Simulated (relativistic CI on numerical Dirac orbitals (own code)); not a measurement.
# Electric-dipole lines of Cf17+

Computed by Dirac-Coulomb-Breit CI, KLI orbitals optimised for each configuration, QED by a radiative potential, unscaled Slater integrals (own radial code, finite nucleus).

CI space (outside the closed core [Xe] 4f14): 5d¹⁰5f6s², 5d¹⁰6s²6p, 5d¹⁰5f³, 5d¹⁰5f6s6p, 5d¹⁰5f²6s, 5d¹⁰6s6p², 5d¹⁰5f²6p, 5d¹⁰5f6s6d, 5d¹⁰6s²5g, 5d¹⁰6s²6d, 5d⁹5f²6s², 5d¹⁰5f6s6f, 5d¹⁰5f²6d, 5d¹⁰6s²7s, 5d¹⁰5f6p6d, 5d¹⁰5f6s6g, 5d¹⁰5f²7s, 5d¹⁰6s²6f, 5d¹⁰6s²7p, 5d¹⁰6s6p6f, 5d¹⁰5f²5g, 5d¹⁰6s6d², 5d¹⁰5f6s7s, 5d¹⁰5f6p7s, 5d¹⁰5f²6f, 5d¹⁰5f6p², 5d¹⁰6p³, 5d¹⁰5g6p², 5d¹⁰6p²6d, 5d¹⁰6s6p6d, 5d¹⁰6p6d², 5d¹⁰5f6d², 5d¹⁰5g6d², 5d¹⁰6d³, 5d¹⁰6s6p7s, 5d¹⁰6p²7s, 5d¹⁰6p6d7s, 5d¹⁰6s5g6p, 5d¹⁰5g6p6d, 5d¹⁰5f5g², 5d¹⁰5g²6p, 5d¹⁰5g³, 5d¹⁰5g²6d, 5d¹⁰5f6f², 5d¹⁰6p6f², 5d¹⁰5g6f², 5d¹⁰6d6f². Double excitations out of closed p, d and f shells are left out; levels of such configurations are missing from the list, as are those of other unlisted configurations, and high levels can miss mixing partners. Some configurations lack a partner that the ground configuration has and come out too high, among them 5d⁹5f²6s², 5d¹⁰6s²6f, 5d¹⁰6s²7p, 5d¹⁰6s²7s.

| λ vac (nm) | Lower | Upper | A (s⁻¹) | log gf | S velocity/length |
| --- | --- | --- | --- | --- | --- |
| 10.276 | 5d¹⁰5f6s² ²F°5/2 [1] | 5d¹⁰6s²5g ²G7/2 [253] | 1.54e+11 | 0.29 | 0.88 |
| 10.461 | 5d¹⁰5f6s² ²F°7/2 [2] | 5d¹⁰6s²5g ²G9/2 [255] | 2.00e+11 | 0.52 | 0.82 |
| 15.975 | 5d¹⁰5f²6s ⁴H13/2 [15] | 5d¹⁰5f6s6d ⁴G°11/2 [213] | 8.06e+10 | 0.57 | 0.87 |
| 16.243 | 5d¹⁰5f²6s ⁴H9/2 [5] | 5d¹⁰5f6s6d ⁴G°7/2 [197] | 8.96e+10 | 0.45 | 0.87 |
| 16.296 | 5d¹⁰5f²6s ⁴H7/2 [4] | 5d¹⁰5f6s6d ⁴G°5/2 [193] | 8.97e+10 | 0.33 | 0.87 |
| 16.428 | 5d¹⁰6s²6p ²P°1/2 [3] | 5d¹⁰6s²6d ²D3/2 [125] | 2.63e+11 | 0.63 | 0.97 |
| 16.515 | 5d¹⁰5f6s6p ⁴G5/2 [6] | 5d¹⁰5f6s6d ⁴G°5/2 [193] | 1.04e+11 | 0.41 | 0.95 |
| 16.555 | 5d¹⁰5f6s6p ⁴G5/2 [6] | 5d¹⁰5f6s6d ⁴H°7/2 [192] | 7.67e+10 | 0.40 | 0.91 |
| 16.911 | 5d¹⁰5f6s6p ⁴G7/2 [12] | 5d¹⁰5f6s6d ⁴H°9/2 [195] | 1.25e+11 | 0.73 | 0.93 |
| 17.100 | 5d¹⁰5f6s6p ⁴G9/2 [27] | 5d¹⁰5f6s6d ⁴H°11/2 [204] | 1.10e+11 | 0.76 | 0.94 |
| 19.990 | 5d¹⁰6s²6p ²P°3/2 [21] | 5d¹⁰6s6p² ²P3/2 [189] | 2.23e+11 | 0.73 | 0.96 |
| 20.342 | 5d¹⁰6s²6p ²P°1/2 [3] | 5d¹⁰6s6p² ²P1/2 [118] | 1.53e+11 | 0.28 | 0.93 |
| 20.789 | 5d¹⁰5f6s² ²F°5/2 [1] | 5d¹⁰5f6s6p ²D3/2 [94] | 5.58e+10 | 0.16 | 0.73 |
| 20.940 | 5d¹⁰5f6s² ²F°7/2 [2] | 5d¹⁰5f6s6p ²D5/2 [110] | 6.59e+10 | 0.41 | 0.74 |
| 21.205 | 5d¹⁰5f6s² ²F°5/2 [1] | 5d¹⁰5f6s6p ²G7/2 [84] | 8.14e+10 | 0.64 | 0.61 |
| 21.253 | 5d¹⁰5f6s² ²F°7/2 [2] | 5d¹⁰5f6s6p ²G9/2 [104] | 8.52e+10 | 0.76 | 0.60 |
| 21.419 | 5d¹⁰5f²6s ⁴H7/2 [4] | 5d¹⁰5f²6p ⁴G°5/2 [132] | 6.40e+10 | 0.42 | 0.93 |
| 21.491 | 5d¹⁰5f6s² ²F°7/2 [2] | 5d¹⁰5f6s6p ²F7/2 [99] | 7.61e+10 | 0.62 | 0.63 |
| 21.575 | 5d¹⁰5f²6s ²I13/2 [30] | 5d¹⁰5f²6p ²K°15/2 [176] | 7.95e+10 | 0.95 | 1.00 |
| 21.581 | 5d¹⁰5f6s² ²F°5/2 [1] | 5d¹⁰5f6s6p ²F5/2 [74] | 3.26e+10 | 0.14 | 0.61 |
| 21.755 | 5d¹⁰5f²6s ⁴H9/2 [5] | 5d¹⁰5f²6p ⁴I°11/2 [129] | 6.36e+10 | 0.73 | 0.99 |
| 21.759 | 5d¹⁰5f²6s ⁴H13/2 [15] | 5d¹⁰5f²6p ⁴I°15/2 [147] | 7.88e+10 | 0.95 | 0.99 |
| 21.769 | 5d¹⁰6s²6p ²P°3/2 [21] | 5d¹⁰6s6p² ²D5/2 [159] | 1.19e+11 | 0.71 | 0.96 |
| 21.804 | 5d¹⁰5f²6s ⁴F9/2 [22] | 5d¹⁰5f²6p ²H°11/2 [160] | 6.81e+10 | 0.77 | 0.98 |
| 21.807 | 5d¹⁰5f²6s ⁴H11/2 [9] | 5d¹⁰5f²6p ⁴I°13/2 [137] | 6.73e+10 | 0.83 | 0.99 |
| 21.885 | 5d¹⁰5f²6s ⁴H7/2 [4] | 5d¹⁰5f²6p ⁴H°9/2 [128] | 3.14e+10 | 0.35 | 0.98 |
| 21.969 | 5d¹⁰5f²6s ⁴H7/2 [4] | 5d¹⁰5f²6p ⁴H°7/2 [127] | 4.28e+10 | 0.39 | 0.96 |
| 22.102 | 5d¹⁰5f²6s ²H9/2 [14] | 5d¹⁰5f²6p ²I°11/2 [141] | 4.49e+10 | 0.60 | 1.00 |
| 22.139 | 5d¹⁰5f²6s ⁴F9/2 [11] | 5d¹⁰5f²6p ²H°11/2 [135] | 5.00e+10 | 0.64 | 0.98 |
| 22.172 | 5d¹⁰5f²6s ⁴H9/2 [5] | 5d¹⁰5f²6p ⁴H°9/2 [128] | 3.66e+10 | 0.43 | 0.96 |

Terms are leading LS components. Brackets give the number of a level in order of energy, since labels repeat. The list gives strong lines, with weight on those to low levels, among the lowest 400 of 2548 levels, so that lines to higher ones, which can be the strongest, are missing. Levels whose partners in the same complex of configurations lie outside the list can be far off, and so can their lines. Rates are taken at the computed energies, electric ones in the length gauge. A velocity-to-length ratio far from 1 marks an uncertain rate.

At this charge transitions that keep the count of f electrons are usually good to a few per cent. Terms inside the open d or f shell come out 10 to 20 % too wide with unscaled integrals. Levels that differ in their count of f electrons can be misplaced by several ten thousand cm⁻¹, since the correlation energy of f electrons is missing or only estimated; rates across such gaps can be off by orders of magnitude.

LS names give the leading component of a level, which can be under half, so a name can repeat, a term be missing and a line seem to break the LS rules.

The calculation behind this took 6.5 s of wall time on one thread of Arm Neoverse V1. The host was shared with other jobs, which can slow a run.
